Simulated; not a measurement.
Calculated with an electronic-structure code (gas phase, PBE0-D4/def2-TZVP geometries, no zero-point term in ΔE). CCSD(T)/CBS adds triple-zeta CCSD(T) − MP2 to the extrapolated MP2 energy (def2 sets, frozen cores). Functionals use def2-TZVPP. For Se outer-core shells are correlated without core-valence functions, which leaves a few kJ/mol of doubt a bond. Scalar relativity is left out up to krypton. Each species was taken in one conformer, which may not be the lowest.

Reaction (redistribution): `FB(F)[SeH]` + `CO[Si](O)(O)O` → `COB(F)F` + `O[Si](O)(O)[SeH]`

| level | ΔE (eV) |
| --- | --- |
| r2SCANh | -0.33 |
| BHLYP | -0.35 |
| MP2/def2-SVP | -0.49 |
| CCSD(T)/def2-SVP | -0.48 |

**Question.** What does CCSD(T)/CBS give? (An estimate is asked.)

**Answer.** The program gave: -0.32 eV. The listed levels differ from it by -0.01, -0.03, -0.17, -0.16 eV.

**Question.** What do rigid-rotor, harmonic-oscillator terms from PBE0-D4/def2-TZVP frequencies (298.15 K, 1 bar) make of the CCSD(T)/CBS value? (An estimate is asked.)

**Answer.** The program gave: ΔZPE = +0.01 eV, ΔH = -0.31 eV, ΔS = -6 J/(mol·K), ΔG = -0.29 eV. Modes under 50 cm⁻¹ make the entropy rough.

Largest T1 diagnostic among the species: 0.012.

At CCSD(T), def2-SVP lies −0.16 eV from the extrapolated value and def2-TZVPP +0.03 eV. In def2-TZVPP, CCSD(T) changes the Hartree–Fock value by +0.05 eV (the triples alone add +0.00 eV) and MP2 changes it by +0.05 eV. Leaving LDA and LC-ωPBE aside and taking each functional with its dispersion term where it has one, the values, not all of them listed here, spread over 0.07 eV, from HSE06-D4 to B97M-V. LDA lies −0.03 eV from PBE without D4.

CCSD(T)/CBS has its own doubt, a few kJ/mol and more with outer-core shells, so smaller differences from it don't rank the levels.

Wall-clock times of runs on species here (5 to 12 atoms): HSE06-D4/def2-TZVPP single point (2 runs), 1.8 to 3 s each on 2 threads; PBE0-D4/def2-TZVPP single point (4 runs), 1.4 to 3.6 s each on 2 to 4 threads; PBE0-D4/def2-TZVP relaxation (4 runs), 15 to 45 s each on 2 to 4 threads; CCSD(T)/def2-TZVPP single point (4 runs), 28 s to 6 min each on 2 to 4 threads. They ran on Arm Neoverse V1 or Arm Neoverse V2 (where recorded). Some hosts were shared with other jobs. The program was a development build.
